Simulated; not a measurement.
The numbers below are computed, except where a source is named.
Sn III, 48 electrons, occupied as [Kr] 4d10 5s1 5p(1/2: 1, 3/2: 0) (not the ground configuration).

Level of theory: Dirac Kohn-Sham, relativistic LDA (MacDonald-Vosko exchange, VWN5 correlation), spin-unpolarised, spherical densities, finite nucleus; Fermi nuclear charge, rms radius 4.6519 fm (a radial shooting solver on a logarithmic mesh with Libxc functionals).

Energy parts (hartree):
total: -6164.02976
kinetic: 6471.97856
electron-nucleus: -14927.71365
Hartree: 2442.40675
exchange-correlation: -150.70142

Orbitals (lengths in bohr, moments of r in powers of bohr; <r^-3> diverges for s and p1/2; r(max) is where P^2 peaks):
| orbital | occ. | eigenvalue (hartree) | r(max) | <r^2> | <r^-3> | small-component weight |
|---|---|---|---|---|---|---|
| 1s1/2 | 2 | -1060.042 | 0.01885 | 0.001151 | - | 3.35e-02 |
| 2s1/2 | 2 | -160.7948 | 0.1066 | 0.01862 | - | 7.10e-03 |
| 2p1/2 | 2 | -150.4637 | 0.08195 | 0.01382 | - | 7.13e-03 |
| 2p3/2 | 4 | -142.0662 | 0.08647 | 0.01512 | 4274 | 6.81e-03 |
| 3s1/2 | 2 | -31.58682 | 0.3087 | 0.1325 | - | 2.05e-03 |
| 3p1/2 | 2 | -27.35291 | 0.2947 | 0.1271 | - | 2.00e-03 |
| 3p3/2 | 4 | -25.81859 | 0.3050 | 0.1357 | 795.8 | 1.91e-03 |
| 3d3/2 | 4 | -18.26937 | 0.2492 | 0.1163 | 125.4 | 1.80e-03 |
| 3d5/2 | 6 | -17.95106 | 0.2522 | 0.1189 | 117.1 | 1.77e-03 |
| 4s1/2 | 2 | -5.58665 | 0.7464 | 0.7606 | - | 5.59e-04 |
| 4p1/2 | 2 | -4.17132 | 0.7716 | 0.8569 | - | 4.99e-04 |
| 4p3/2 | 4 | -3.89159 | 0.7966 | 0.9174 | 144.9 | 4.71e-04 |
| 4d3/2 | 4 | -1.66439 | 0.8805 | 1.386 | 15.74 | 3.27e-04 |
| 4d5/2 | 6 | -1.62544 | 0.8903 | 1.423 | 14.52 | 3.19e-04 |
| 5s1/2 | 1 | -1.00157 | 1.933 | 5.420 | - | 8.92e-05 |
| 5p1/2 | 1 | -0.70936 | 2.232 | 7.467 | - | 6.48e-05 |
| 5p3/2 | 0 | -0.68173 | 2.310 | 7.944 | 14.39 | 6.13e-05 |

The highest occupied level is 5p1/2 at -19.303 eV. The electron density at the nucleus is 1.889e+05 e/bohr^3. The density falls to 0.001 e/bohr^3 at r = 3.87 bohr. Summed over all electrons, <r^2> = 36.24 bohr^2, which gives a Langevin (diamagnetic) susceptibility term of -28.7 x 10^-6 cm^3/mol.

The calculation behind this needed 0.14 s on one thread (processor not recorded).
